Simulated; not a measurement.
TaCp2(SMe)2 (C₁₂H₁₆S₂Ta). The state is a doublet with charge 0. Geometry PBE-D4/def2-SVP; atoms count from 1.

Cartesian coordinates in Å:
```
C -0.4654 2.4186 0.8446
C 0.6289 1.9571 1.6293
C 0.1235 0.9798 2.5526
C -1.2763 0.8201 2.3192
C -1.6365 1.7208 1.2568
C 2.0636 -0.6934 -0.2540
C 1.1904 -1.5822 -0.9680
C 0.4800 -2.3649 -0.0199
C 0.8941 -1.9803 1.2920
C 1.8930 -0.9612 1.1444
C -2.4637 -1.8100 -1.6516
C 1.0545 1.6805 -2.4883
S -2.3766 -1.0042 -0.0101
S -0.5122 0.9153 -1.9217
Ta -0.1507 0.0117 0.3498
H -0.4143 3.1469 0.0284
H 1.6696 2.2942 1.5462
H 0.7056 0.4501 3.3146
H -1.9603 0.1644 2.8705
H -2.6314 1.8236 0.8116
H 2.7800 0.0075 -0.6976
H 1.0574 -1.6169 -2.0547
H -0.2854 -3.1148 -0.2476
H 0.5213 -2.4021 2.2332
H 2.4554 -0.4844 1.9548
H -2.1064 -1.1110 -2.4348
H -3.5215 -2.0800 -1.8364
H -1.8507 -2.7344 -1.6924
H 0.8475 2.2262 -3.4307
H 1.8362 0.9199 -2.6958
H 1.4506 2.4032 -1.7445
```

In the def2 sets Ta takes a core potential; there is no spin–orbit coupling. Single mean-field runs in def2-TZVP are fitted with def2-universal-jkfit. Another isomer (doublet) lies 0.68 eV lower at PBE0-D4/def2-TZVP; other spin states weren't run for this one.

(1) Estimate the Mulliken populations of the heavy atoms from the PBE0/def2-TZVP orbitals of the program.

(2) Where does the spin sit?

(3) And the Mayer bond orders between heavy atoms (over 0.3)?

Answers

(1) 
| atom | charge (e) | spin (α − β) | d electrons |
| --- | --- | --- | --- |
| C1 | -0.13 | -0.03 | – |
| C2 | -0.13 | 0.01 | – |
| C3 | -0.17 | -0.01 | – |
| C4 | -0.15 | 0.01 | – |
| C5 | -0.07 | 0.03 | – |
| C6 | -0.16 | 0.00 | – |
| C7 | -0.07 | 0.00 | – |
| C8 | -0.14 | -0.02 | – |
| C9 | -0.13 | 0.05 | – |
| C10 | -0.18 | 0.01 | – |
| C11 | -0.35 | 0.01 | – |
| C12 | -0.38 | 0.01 | – |
| S13 | -0.31 | 0.08 | – |
| S14 | -0.34 | -0.01 | – |
| Ta15 | 0.41 | 0.87 | 3.21 |
Mulliken values depend strongly on the basis.

(2) Summed by element: C 0.06, S 0.06, Ta 0.87, H 0.01, of 1 unpaired in all. Largest on single atoms: Ta15 0.87, S13 0.08, C9 0.05.

(3) C1–Ta15 0.34 (2.48 Å); C2–Ta15 0.38 (2.46 Å); C3–Ta15 0.37 (2.42 Å); C4–Ta15 0.44 (2.41 Å); C5–Ta15 0.34 (2.44 Å); C6–Ta15 0.43 (2.40 Å); C7–Ta15 0.34 (2.46 Å); C8–Ta15 0.32 (2.49 Å); C9–Ta15 0.39 (2.44 Å); C10–Ta15 0.39 (2.40 Å); S13–Ta15 1.12 (2.47 Å); S14–Ta15 1.04 (2.47 Å); C1–C2 1.29 (1.42 Å); C1–C5 1.30 (1.42 Å); C2–C3 1.21 (1.44 Å); C3–C4 1.25 (1.43 Å); C4–C5 1.22 (1.44 Å); C6–C7 1.21 (1.44 Å); C6–C10 1.23 (1.43 Å); C7–C8 1.31 (1.42 Å); C8–C9 1.29 (1.43 Å); C9–C10 1.22 (1.43 Å); C11–S13 1.02 (1.83 Å); C12–S14 1.02 (1.83 Å).
